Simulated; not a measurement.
Nudged elastic band run: PH₃C₃₂

Input file:

```yaml
crystal:
  lattice:
    - [9.864, 0.0, 0.0]
    - [-4.932, 8.542475, 0.0]
    - [0.0, 0.0, 11.0]
  atoms:
    - { symbol: C, position: [-0.00067584, -8.038e-05, 0.06247928] }
    - { symbol: C, position: [0.16599103, 0.08325636, 0.06249516] }
    - { symbol: C, position: [-0.00067842, 0.24993673, 0.0625063] }
    - { symbol: C, position: [0.16599097, 0.33325919, 0.06252359] }
    - { symbol: C, position: [-0.00068082, 0.49995526, 0.06242859] }
    - { symbol: C, position: [0.16598194, 0.58326572, 0.06249188] }
    - { symbol: C, position: [-0.00068549, 0.74991138, 0.06237529] }
    - { symbol: C, position: [0.16596648, 0.83323964, 0.0624351] }
    - { symbol: C, position: [0.24931378, -8.973e-05, 0.06249065] }
    - { symbol: C, position: [0.41598887, 0.08326539, 0.06251912] }
    - { symbol: C, position: [0.24933323, 0.24992878, 0.06252008] }
    - { symbol: C, position: [0.41600416, 0.33327237, 0.06251925] }
    - { symbol: C, position: [0.24932294, 0.49993225, 0.06253496] }
    - { symbol: C, position: [0.41599936, 0.5832657, 0.06255008] }
    - { symbol: C, position: [0.24931561, 0.74992941, 0.06248687] }
    - { symbol: C, position: [0.41598781, 0.8332639, 0.06254099] }
    - { symbol: C, position: [0.49933171, -6.043e-05, 0.06253726] }
    - { symbol: C, position: [0.66600311, 0.08327419, 0.06252866] }
    - { symbol: C, position: [0.49933878, 0.24993837, 0.06251429] }
    - { symbol: C, position: [0.66600841, 0.33328026, 0.06247995] }
    - { symbol: C, position: [0.49934654, 0.49993927, 0.06252616] }
    - { symbol: C, position: [0.66601595, 0.58326913, 0.06247739] }
    - { symbol: C, position: [0.49933296, 0.74993252, 0.06255497] }
    - { symbol: C, position: [0.66600541, 0.83325972, 0.06253319] }
    - { symbol: C, position: [0.74932805, -7.198e-05, 0.06252414] }
    - { symbol: C, position: [0.91599563, 0.083263, 0.06251141] }
    - { symbol: C, position: [0.7493372, 0.2499454, 0.06249602] }
    - { symbol: C, position: [0.91600242, 0.33329064, 0.06248057] }
    - { symbol: C, position: [0.74935553, 0.49994544, 0.0624308] }
    - { symbol: C, position: [0.91599653, 0.58327555, 0.06236901] }
    - { symbol: C, position: [0.74934275, 0.74992706, 0.06248072] }
    - { symbol: C, position: [0.91600614, 0.83325096, 0.06243507] }
    - { symbol: P, position: [0.09491013, 0.66573021, 0.43708925] }
    - { symbol: H, position: [0.07622128, 0.54068317, 0.51406022] }
    - { symbol: H, position: [0.25685204, 0.71779316, 0.41657864] }
    - { symbol: H, position: [0.12935333, 0.76955191, 0.5378591] }
basis:
  ecutwfc: 420.0
kpoints:
  mp_grid: { grid: [2, 2, 1] }
hamiltonian:
  xc: pbe
  pseudopotentials: { kind: paw, paw: { folder: soft_1 } }
scf:
  occupations: { method: gaussian, width: 0.02 }
  lower_state_search: "off"
neb:
  images: 5
  f_tol: 0.05
  initial_path: idpp
  max_iterations: 41
  final_atoms:
    - { symbol: C, position: [-0.00808555, -0.00136004, 0.07125517] }
    - { symbol: C, position: [0.15761506, 0.08141009, 0.07086684] }
    - { symbol: C, position: [-0.00736657, 0.24543001, 0.08641238] }
    - { symbol: C, position: [0.15806446, 0.33014206, 0.08156234] }
    - { symbol: C, position: [-0.00541732, 0.50171017, 0.09493517] }
    - { symbol: C, position: [0.15505099, 0.57904243, 0.09519991] }
    - { symbol: C, position: [-0.00869468, 0.74987506, 0.08262656] }
    - { symbol: C, position: [0.15731523, 0.8345575, 0.08734734] }
    - { symbol: C, position: [0.24016285, -0.00283521, 0.076665] }
    - { symbol: C, position: [0.40882067, 0.08215594, 0.07772206] }
    - { symbol: C, position: [0.24157134, 0.24767033, 0.07276718] }
    - { symbol: C, position: [0.40838061, 0.33182672, 0.07453412] }
    - { symbol: C, position: [0.24139154, 0.49675668, 0.08934706] }
    - { symbol: C, position: [0.40627743, 0.57986969, 0.08453011] }
    - { symbol: C, position: [0.24201302, 0.75019037, 0.11884219] }
    - { symbol: C, position: [0.4106725, 0.83253755, 0.08878559] }
    - { symbol: C, position: [0.49153048, -0.00161943, 0.0797008] }
    - { symbol: C, position: [0.65754788, 0.08164848, 0.07962204] }
    - { symbol: C, position: [0.49130345, 0.2471179, 0.07517707] }
    - { symbol: C, position: [0.65844407, 0.33031209, 0.08111849] }
    - { symbol: C, position: [0.4903716, 0.49739419, 0.07894884] }
    - { symbol: C, position: [0.6592119, 0.58266584, 0.07946092] }
    - { symbol: C, position: [0.49082586, 0.74958769, 0.0822428] }
    - { symbol: C, position: [0.65805801, 0.8330731, 0.07668762] }
    - { symbol: C, position: [0.74068072, -0.00206794, 0.07901473] }
    - { symbol: C, position: [0.9095217, 0.08302616, 0.07687311] }
    - { symbol: C, position: [0.73778948, 0.24702819, 0.08613824] }
    - { symbol: C, position: [0.90708805, 0.32967095, 0.11999883] }
    - { symbol: C, position: [0.74313374, 0.50028339, 0.0848023] }
    - { symbol: C, position: [0.90838802, 0.58354589, 0.08963078] }
    - { symbol: C, position: [0.74111038, 0.74833661, 0.075753] }
    - { symbol: C, position: [0.90787191, 0.83236538, 0.07395274] }
    - { symbol: P, position: [0.23038996, 0.75032316, 0.30361405] }
    - { symbol: H, position: [-0.09719003, 0.32397964, 0.22209745] }
    - { symbol: H, position: [0.34393141, 0.70223727, 0.3228451] }
    - { symbol: H, position: [0.34561647, 0.91228692, 0.31674024] }
  order_check: true
```

Command:

```bash
$ dft run input.yaml --threads 2 --pin off --max-ram 5120MiB --backend cpu --events-out ev --progress --plain --runs-dir out
```

Output, in part (warnings, iteration lines):

```
NEB end point (image 6): max|allowed force component| = 2.735e-2 eV/Å (the criterion of neb.relax_end_points is 1.000e-2)
NEB iter   1: max|band force component| = 3.340e0 eV/Å  barrier→ = 5.6276 eV  barrier← = 2.4506 eV  Δτ_max = 0.2000 Å  (84 SCF iters)
NEB iter   2: max|band force component| = 2.405e0 eV/Å  barrier→ = 4.6963 eV  barrier← = 1.5193 eV  Δτ_max = 0.2000 Å  (52 SCF iters)
NEB iter   3: max|band force component| = 3.730e0 eV/Å  barrier→ = 4.4324 eV  barrier← = 1.2555 eV  Δτ_max = 0.1020 Å  (48 SCF iters)
NEB iter   4: max|band force component| = 1.861e0 eV/Å  barrier→ = 4.2833 eV  barrier← = 1.1063 eV  Δτ_max = 0.2000 Å  (50 SCF iters)
NEB iter   5: max|band force component| = 4.411e0 eV/Å  barrier→ = 4.1086 eV  barrier← = 0.9316 eV  Δτ_max = 0.1016 Å  (47 SCF iters)
NEB iter   6: max|band force component| = 1.523e0 eV/Å  barrier→ = 4.1807 eV  barrier← = 1.0038 eV  Δτ_max = 0.2000 Å  (47 SCF iters)
NEB iter   7: max|band force component| = 8.830e-1 eV/Å  barrier→ = 4.1932 eV  barrier← = 1.0162 eV  Δτ_max = 0.2000 Å  (45 SCF iters)
NEB iter   8: max|band force component| = 7.261e-1 eV/Å  barrier→ = 4.2485 eV  barrier← = 1.0715 eV  CI = image 4  Δτ_max = 0.2000 Å  (45 SCF iters)
[... lines left out ...]
Error: NEB band did not converge after 41 iterations: max|band force component| = 1.31e0 eV/Å (threshold 5.0e-2); raise `neb.max_iterations` in a new run, which can start from the last band evaluated (`neb.initial_path`, with `crystal.atoms` and `neb.final_atoms` set to its first and last images), …
```

The run ended unconverged. The band didn't meet its force threshold, so its energies are provisional: the largest band force was still 1.31 eV/Å, and over the last iterations the top moved between 3.50 and 3.90 eV. Neighbouring images lie up to 3.0 Å apart, so the band is torn or far too coarse. Limits of this set-up: coarse k mesh, slab without dipole correction, no dispersion correction for a molecule that may bind weakly.

Final band (atoms are numbered from 1 in the order of the input):

```
image  path coordinate (Å)  energy (eV)  P33–H34 (Å)  C15–P33 (Å)  C28–H34 (Å)
    0                 0.00         0.00         1.43         4.33         5.30
    1                 1.97         0.00         1.43         4.15         4.35
    2                 3.93         0.01         1.43         3.79         3.46
    3                 5.90         1.91         1.69         3.27         2.51
    4                 7.86         3.13         3.61         3.80         1.13
    5                10.17         3.50         3.35         2.78         1.12
    6                13.22         3.18         3.92         2.04         1.12
```

Run time: 50 min on 2 threads of Arm Neoverse V2, with other jobs on the host, peak memory 2.6 GiB.
